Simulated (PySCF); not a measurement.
## Cost of excited-state runs on `n1c(C(F)(F)F)ocn1`, C$_{3}$HF$_{3}$N$_{2}$O

Molfile (atoms numbered from 1):
```
C3HF3N2O
     RDKit          3D

 10 10  0  0  0  0  0  0  0  0999 V2000
   -2.1356   -0.2235    1.2487 F   0  0  0  0  0  0  0  0  0  0  0  0
   -1.5656    0.1599    0.0993 C   0  0  0  0  0  0  0  0  0  0  0  0
   -1.8295    1.4645   -0.0475 F   0  0  0  0  0  0  0  0  0  0  0  0
   -2.1714   -0.4880   -0.8874 F   0  0  0  0  0  0  0  0  0  0  0  0
   -0.0905   -0.0976    0.1123 C   0  0  0  0  0  0  0  0  0  0  0  0
    0.5915   -0.8423   -0.6935 N   0  0  0  0  0  0  0  0  0  0  0  0
    1.8674   -0.7682   -0.2977 N   0  0  0  0  0  0  0  0  0  0  0  0
    1.8997    0.0155    0.7264 C   0  0  0  0  0  0  0  0  0  0  0  0
    0.6857    0.4821    1.0466 O   0  0  0  0  0  0  0  0  0  0  0  0
    2.7571    0.3022    1.2991 H   0  0  0  0  0  0  0  0  0  0  0  0
  1  2  1  0
  2  3  1  0
  2  4  1  0
  2  5  1  0
  5  6  2  0
  6  7  1  0
  7  8  2  0
  8  9  1  0
  9  5  1  0
  8 10  1  0
M  END
```

PySCF with density fitting, on 1 thread of an Arm Neoverse V1, shared host. Command: `OMP_NUM_THREADS=1 python excited_run.py task.json out`

How long does each of these runs take, and how much memory?
- vibronic structure, B97-2/6-31G**; full response; 77 K; 4 states; 3 bright states
- vibronic structure, CAM-B3LYP/def2-SVP; full response


```tsv
run	level	basis functions	wall time	peak memory (GiB)
vibronic structure	B97-2/6-31G**	131	23 s	0.82
vibronic structure	CAM-B3LYP/def2-SVP	131	33 s	0.74
```
Times from a shared host are rough.
